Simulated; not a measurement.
Molecular dynamics of Ag24H2O

input.yaml

```yaml
crystal:
  lattice:
    - [5.784133, 0.0, 0.0]
    - [0.0, 8.6762, 0.0]
    - [0.0, 0.0, 21.135]
  atoms:
    - { symbol: Ag, position: [0.25, 0.1666667, 0.0473149] }
    - { symbol: Ag, position: [0.75, 0.1666667, 0.0473149] }
    - { symbol: Ag, position: [0.25, 0.5, 0.0473149] }
    - { symbol: Ag, position: [0.75, 0.5, 0.0473149] }
    - { symbol: Ag, position: [0.25, 0.8333333, 0.0473149] }
    - { symbol: Ag, position: [0.75, 0.8333333, 0.0473149] }
    - { symbol: Ag, position: [0.0, 0.0, 0.1440738] }
    - { symbol: Ag, position: [0.5, 0.0, 0.1440738] }
    - { symbol: Ag, position: [0.0, 0.3333333, 0.1440738] }
    - { symbol: Ag, position: [0.5, 0.3333333, 0.1440738] }
    - { symbol: Ag, position: [0.0, 0.6666667, 0.1440738] }
    - { symbol: Ag, position: [0.5, 0.6666667, 0.1440738] }
    - { symbol: Ag, position: [0.25, 0.1666667, 0.2408327] }
    - { symbol: Ag, position: [0.75, 0.1666667, 0.2408327] }
    - { symbol: Ag, position: [0.25, 0.5, 0.2408327] }
    - { symbol: Ag, position: [0.75, 0.5, 0.2408327] }
    - { symbol: Ag, position: [0.25, 0.8333333, 0.2408327] }
    - { symbol: Ag, position: [0.75, 0.8333333, 0.2408327] }
    - { symbol: Ag, position: [0.0, 0.0, 0.3375917] }
    - { symbol: Ag, position: [0.5, 0.0, 0.3375917] }
    - { symbol: Ag, position: [0.0, 0.3333333, 0.3375917] }
    - { symbol: Ag, position: [0.5, 0.3333333, 0.3375917] }
    - { symbol: Ag, position: [0.0, 0.6666667, 0.3375917] }
    - { symbol: Ag, position: [0.5, 0.6666667, 0.3375917] }
    - { symbol: O, position: [0.1802319, 0.220418, 0.5208338] }
    - { symbol: H, position: [0.1522214, 0.1139151, 0.5302968] }
    - { symbol: H, position: [0.3407368, 0.2359705, 0.5302968] }
basis:
  ecutwfc: 420.0
kpoints:
  mp_grid: { grid: [2, 1, 1] }
hamiltonian:
  xc: lda
  pseudopotentials: { kind: paw, paw: { folder: soft_1 } }
scf:
  occupations: { method: fermi_dirac, width: 0.05 }
  lower_state_search: "off"
md:
  timestep: 0.5
  n_steps: 500
  ensemble: nve
  initial_velocities: zero
  seed: 208942
  initial_site_velocities:
    - { site: 24, velocity: [0.00708, 0.0, -0.019451] }
    - { site: 25, velocity: [0.00708, 0.0, -0.019451] }
    - { site: 26, velocity: [0.00708, 0.0, -0.019451] }
  constraints: [{ sites: [0, 1, 2, 3, 4, 5] }]
```

Run as:

```bash
$ dft run input.yaml --threads 4 --pin off --max-ram 10240MiB --backend cpu --events-out ev --progress --plain --runs-dir out
```

It starts from an unrelaxed structure (largest force component 0.60 eV/Å).

Output, in part (step lines):

```
md step     0: t =     0.00 fs  T =   147.4 K  F+E_penalty+E_count = -179575.12078855 eV  E_kin = 0.400001 eV  conserved = -179574.72078747 eV  (17 SCF iters)
md step     1: t =     0.50 fs  T =   148.0 K  F+E_penalty+E_count = -179575.12251201 eV  E_kin = 0.401698 eV  conserved = -179574.72081439 eV  (6 SCF iters)
md step     2: t =     1.00 fs  T =   149.1 K  F+E_penalty+E_count = -179575.12556064 eV  E_kin = 0.404680 eV  conserved = -179574.72088085 eV  (6 SCF iters)
md step     3: t =     1.50 fs  T =   150.3 K  F+E_penalty+E_count = -179575.12890800 eV  E_kin = 0.407956 eV  conserved = -179574.72095179 eV  (6 SCF iters)
md step     4: t =     2.00 fs  T =   151.2 K  F+E_penalty+E_count = -179575.13144981 eV  E_kin = 0.410458 eV  conserved = -179574.72099230 eV  (6 SCF iters)
md step     5: t =     2.50 fs  T =   151.6 K  F+E_penalty+E_count = -179575.13254452 eV  E_kin = 0.411559 eV  conserved = -179574.72098520 eV  (4 SCF iters)
md step     6: t =     3.00 fs  T =   151.5 K  F+E_penalty+E_count = -179575.13228567 eV  E_kin = 0.411349 eV  conserved = -179574.72093699 eV  (3 SCF iters)
md step     7: t =     3.50 fs  T =   151.2 K  F+E_penalty+E_count = -179575.13141088 eV  E_kin = 0.410540 eV  conserved = -179574.72087134 eV  (4 SCF iters)
[... lines left out ...]
md step   500: t =   250.00 fs  T =   335.8 K  F+E_penalty+E_count = -179575.63239438 eV  E_kin = 0.911447 eV  conserved = -179574.72094693 eV  (7 SCF iters)
```

The steps, from the saved trajectory:

| time (fs) | T (K) | potential energy less start (eV) | conserved less start (meV/atom) |
| --- | --- | --- | --- |
| 0 | 147 | 0.000 | 0.00 |
| 8 | 157 | -0.027 | 0.00 |
| 16 | 174 | -0.073 | -0.01 |
| 24 | 196 | -0.133 | -0.01 |
| 32 | 223 | -0.205 | 0.00 |
| 40 | 256 | -0.294 | 0.00 |
| 48 | 292 | -0.394 | -0.01 |
| 56 | 326 | -0.485 | -0.01 |
| 64 | 348 | -0.545 | 0.00 |
| 72 | 354 | -0.562 | -0.01 |
| 80 | 338 | -0.517 | -0.01 |
| 88 | 304 | -0.426 | 0.00 |
| 96 | 279 | -0.357 | 0.00 |
| 104 | 291 | -0.390 | 0.00 |
| 112 | 328 | -0.491 | -0.01 |
| 120 | 370 | -0.605 | -0.01 |
| 128 | 389 | -0.656 | -0.01 |
| 136 | 390 | -0.658 | -0.01 |
| 144 | 390 | -0.658 | 0.00 |
| 152 | 407 | -0.706 | 0.00 |
| 160 | 442 | -0.800 | 0.00 |
| 168 | 481 | -0.904 | 0.00 |
| 176 | 497 | -0.949 | -0.01 |
| 184 | 472 | -0.881 | 0.00 |
| 192 | 439 | -0.792 | 0.00 |
| 200 | 400 | -0.686 | 0.00 |
| 208 | 376 | -0.621 | -0.01 |
| 216 | 359 | -0.576 | 0.00 |
| 224 | 350 | -0.549 | 0.00 |
| 232 | 353 | -0.558 | 0.00 |
| 240 | 349 | -0.549 | -0.01 |
| 248 | 336 | -0.512 | 0.00 |

The run went to its last step. The conserved energy stayed within 0.0098 meV per atom of its start (net change -0.0059 meV per atom), so the integration is sound. A run of 0.25 ps of so small a system gives no equilibrium averages. Limits of this set-up: coarse k mesh, slab without dipole correction, no dispersion correction for a molecule that may bind weakly, PAW files made for another functional, a typed lattice constant that wasn't relaxed here.

Mean squared displacements from the first frame to the last: Ag 0.16 Å², O 1.90 Å², H 4.82 Å².

Last frame:

```xyz
27
Lattice="5.7841 0.0000 0.0000 0.0000 8.6762 0.0000 0.0000 0.0000 21.1350" Properties=species:S:1:pos:R:3
Ag 1.446 1.446 1.000
Ag 4.338 1.446 1.000
Ag 1.446 4.338 1.000
Ag 4.338 4.338 1.000
Ag 1.446 7.230 1.000
Ag 4.338 7.230 1.000
Ag 0.014 0.005 2.750
Ag 2.883 0.009 2.771
Ag 0.006 2.879 2.763
Ag 2.895 2.888 2.807
Ag 0.024 5.785 2.719
Ag 2.874 5.772 2.753
Ag 1.457 1.443 4.722
Ag 4.367 1.407 4.650
Ag 1.444 4.348 4.670
Ag 4.384 4.407 4.600
Ag 1.434 7.209 4.635
Ag 4.363 7.191 4.606
Ag 0.014 -0.055 6.554
Ag 2.928 -0.079 6.499
Ag 0.014 2.921 6.550
Ag 2.938 2.942 6.510
Ag 0.006 5.782 6.609
Ag 2.898 5.779 6.566
O 1.490 2.432 9.814
H 0.952 2.505 8.992
H 1.057 3.042 10.430
```

The run took 34 min on 4 threads of Intel(R) Xeon(R) 6975P-C (Granite Rapids), with other jobs on the host, peak memory 2.7 GiB.
